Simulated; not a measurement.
Consider the hydrogenolysis of the Si–C bond: `N[SiH2]C(=O)[SeH]` + H₂ → `N[SiH3]` + `O=C[SeH]`.

Program: an electronic-structure code. Geometries: PBE0-D4/def2-TZVP. ΔE: electronic, gas phase. CBS: MP2 limit from def2 TZ/QZ plus the TZ coupled-cluster correction, frozen cores. This one scheme is used for every species. Functionals use def2-TZVPP. For Se outer-core shells are correlated without core-valence functions, which leaves a few kJ/mol of doubt a bond. Scalar relativity is left out up to krypton. One conformer a species, not always the lowest.

| level | ΔE (eV) |
| --- | --- |
| PBE0-D4 | -0.13 |
| CCSD/def2-TZVPP | -0.23 |
| MP2/def2-QZVPP | -0.07 |
| SCS-MP2/def2-QZVPP | -0.15 |

Problem. What does CCSD(T)/CBS give? (Estimate.)

Solution. The calculation gave: -0.10 eV. The listed levels differ from it by -0.03, -0.13, 0.03, -0.05 eV.

Largest T1 diagnostic among the species: 0.015.

From PBE to PBE0 (25 % exact exchange), in def2-TZVPP and without D4, ΔE moves by −0.07 eV. The D4 term adds +0.14 eV with B3LYP and +0.08 eV with PBE0; it sums over pairs of atoms, weighted by their polarisabilities, and B3LYP, whose exchange is more repulsive, gets the larger term.

B3LYP here is the variant with VWN-RPA as its local correlation; programs differ in this.

CCSD(T)/CBS has its own doubt, a few kJ/mol and more with outer-core shells, so smaller differences from it don't rank the levels.

Wall times of runs on species here (2 to 10 atoms): PBE0-D4/def2-TZVPP single point (4 runs), 0.05 to 2.9 s each; PBE0-D4/def2-TZVP vibrational analysis (3 runs), 0.15 to 69 s each; MP2/def2-QZVPP single point (2 runs), 16 to 23 s each; CCSD(T)/def2-QZVPP single point (2 runs), 0.15 to 49 s each. They ran on 2 to 4 threads of various Arm Neoverse and Intel Xeon processors (where recorded). Some hosts were shared, and the program was a development build.
